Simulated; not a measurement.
Reaction (ligand exchange at a B–O bond): `BO/C=N\[SiH3]` + `CNC` → `BN(C)C` + `O/C=N/[SiH3]`

Program: an electronic-structure code. Geometries: PBE0-D4/def2-TZVP. ΔE: electronic, gas phase. CCSD(T)/CBS is the MP2 limit (def2-TZVPP, def2-QZVPP) plus CCSD(T) − MP2 in def2-TZVPP, frozen cores. Double bonds are as drawn, so ΔE can hold a change between cis and trans. Functionals use def2-TZVPP. B3LYP here is the variant with VWN-RPA as its local correlation; programs differ in this. HSE06 is defined as in plane-wave codes. Each species was taken in one conformer, which may not be the lowest.

| level | ΔE (kcal/mol) | difference from CCSD(T)/CBS |
| --- | --- | --- |
| PBE-D4 | -14.7 | -2.1 |
| revPBE-D4 | -14.2 | -1.6 |
| BLYP-D4 | -12.8 | -0.2 |
| r2SCAN-D4 | -13.7 | -1.1 |
| B97M-V | -12.7 | -0.1 |
| PBE0-D4 | -14.0 | -1.4 |
| B3LYP-D4 | -12.5 | 0.1 |
| r2SCANh-D4 | -13.6 | -1.0 |
| r2SCAN0-D4 | -13.4 | -0.8 |
| HSE06-D4 | -14.1 | -1.5 |
| BHLYP-D4 | -11.5 | 1.1 |
| CAM-B3LYP-D4 | -12.5 | 0.1 |
| ωB97X-V | -12.4 | 0.2 |
| ωB97M-V | -12.9 | -0.3 |
| B2PLYP | -12.5 | 0.1 |
| PBE-QIDH | -13.6 | -1.0 |
| PBE | -14.6 | -2.0 |
| revPBE | -13.5 | -0.9 |
| BLYP | -12.3 | 0.3 |
| PBE0 | -13.9 | -1.3 |
| r2SCANh | -13.6 | -1.0 |
| r2SCAN0 | -13.4 | -0.8 |
| HSE06 | -14.0 | -1.4 |
| BHLYP | -11.4 | 1.2 |
| CAM-B3LYP | -12.4 | 0.2 |
| LC-ωPBE | -13.6 | -1.0 |
| RPA@PBE/def2-TZVPP | -11.9 | 0.7 |
| HF/def2-SVP | -9.0 | 3.6 |
| MP2/def2-SVP | -13.6 | -1.0 |
| CCSD/def2-SVP | -12.3 | 0.3 |
| CCSD(T)/def2-SVP | -12.8 | -0.2 |
| HF/def2-TZVPP | -8.6 | 4.0 |
| MP2/def2-TZVPP | -13.4 | -0.8 |
| SCS-MP2/def2-TZVPP | -12.2 | 0.4 |
| CCSD/def2-TZVPP | -12.0 | 0.6 |
| CCSD(T)/def2-TZVPP | -12.6 | 0.0 |
| MP2/def2-QZVPP | -13.4 | -0.8 |
| HF/CBS(def2) | -8.5 | 4.1 |
| MP2/CBS(def2) | -13.5 | -0.9 |
| CCSD/CBS(def2) | -12.0 | 0.6 |
| CCSD(T)/CBS | -12.6 | 0 |

Largest T1 diagnostic among the species: 0.015.

Leaving LDA and LC-ωPBE aside and taking each functional with its dispersion term where it has one, the values spread over 3.2 kcal/mol, from PBE-D4 to BHLYP-D4. LDA lies −3.0 kcal/mol from PBE without D4. In def2-TZVPP, CCSD(T) changes the Hartree–Fock value by −4.0 kcal/mol (the triples alone add −0.6 kcal/mol) and MP2 changes it by −4.8 kcal/mol. From BLYP to BHLYP (50 % exact exchange), in def2-TZVPP and without D4, ΔE moves by +1.0 kcal/mol.

CCSD(T)/CBS has its own doubt, a few kJ/mol and more with outer-core shells, so smaller differences from it don't rank the levels.

Wall times of runs on species here (9 to 12 atoms): revPBE-D4/def2-TZVPP single point (4 runs), 1.4 to 4.9 s each; PBE0-D4/def2-TZVPP single point (4 runs), 1.8 to 6 s each; CCSD(T)/def2-SVP single point (4 runs), 1.4 to 8.5 s each; r2SCANh-D4/def2-TZVPP single point (4 runs), 2.7 to 11 s each; wB97M-V/def2-TZVPP single point (4 runs), 6 to 23 s each; PBE0-D4/def2-TZVP vibrational analysis (4 runs), 67 s to 5 min each. They ran on 2 to 4 threads of Arm Neoverse V1 or Arm Neoverse V2 (where recorded). Some hosts were shared, and the program was a development build.
